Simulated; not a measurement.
All-electron atom: Md in [Rn] 5f13 6d2 (not the ground configuration). Calculated with a radial shooting solver on a logarithmic mesh with Libxc functionals: scalar-relativistic Kohn-Sham, PBEsol, spin-polarised, spherical densities, point nucleus; open shells are filled with parallel spins first (spin-orbit coupling, left out, can overturn this in heavy ions).

Normalised radial functions P(r) = r R(r), r in bohr:

r,6s up,6s down,6p down
0.001858,0.1263,0.1263,0.0082
0.002579,0.1415,0.1415,0.0136
0.003581,0.1507,0.1507,0.0222
0.004971,0.1478,0.1479,0.0358
0.006956,0.1238,0.1238,0.0569
0.009656,0.0711,0.0712,0.0860
0.0134,-0.0138,-0.0138,0.1225
0.01861,-0.1193,-0.1193,0.1587
0.02583,-0.2060,-0.2060,0.1751
0.03614,-0.2036,-0.2036,0.1378
0.05018,-0.0532,-0.0532,0.0214
0.06965,0.1930,0.1931,-0.1469
0.09669,0.3060,0.3061,-0.2386
0.1353,0.0427,0.0427,-0.0871
0.1878,-0.3697,-0.3699,0.2303
0.2607,-0.2846,-0.2846,0.2991
0.362,0.3608,0.3610,-0.1141
0.5025,0.5585,0.5583,-0.4814
0.7031,-0.2477,-0.2484,-0.1318
0.9761,-1.0196,-1.0202,0.5968
1.355,-0.9644,-0.9647,0.9328
1.881,-0.4729,-0.4722,0.7255
2.611,-0.1274,-0.1261,0.3464
3.654,-0.0162,-0.0159,0.0984
5.072,-0.0009,-0.0009,0.0159
7.041,0.0000,0.0000,0.0011
9.775,0.0000,0.0000,0.0000
13.57,0.0000,0.0000,0.0000

6s up: eigenvalue -62.450 eV, 5 radial nodes at r = 0.0128, 0.0541, 0.140, 0.305, 0.648 bohr, <r> = 1.23 bohr, 90 % of the charge inside 1.75 bohr. 6s down: eigenvalue -61.818 eV, 5 radial nodes at r = 0.0128, 0.0541, 0.140, 0.305, 0.648 bohr, <r> = 1.23 bohr, 90 % of the charge inside 1.75 bohr. 6p down: eigenvalue -25.055 eV, 4 radial nodes at r = 0.0524, 0.149, 0.337, 0.747 bohr, <r> = 1.59 bohr, 90 % of the charge inside 2.32 bohr.

Run time: the calculation behind this took 0.59 s of wall time on one thread (processor not recorded).
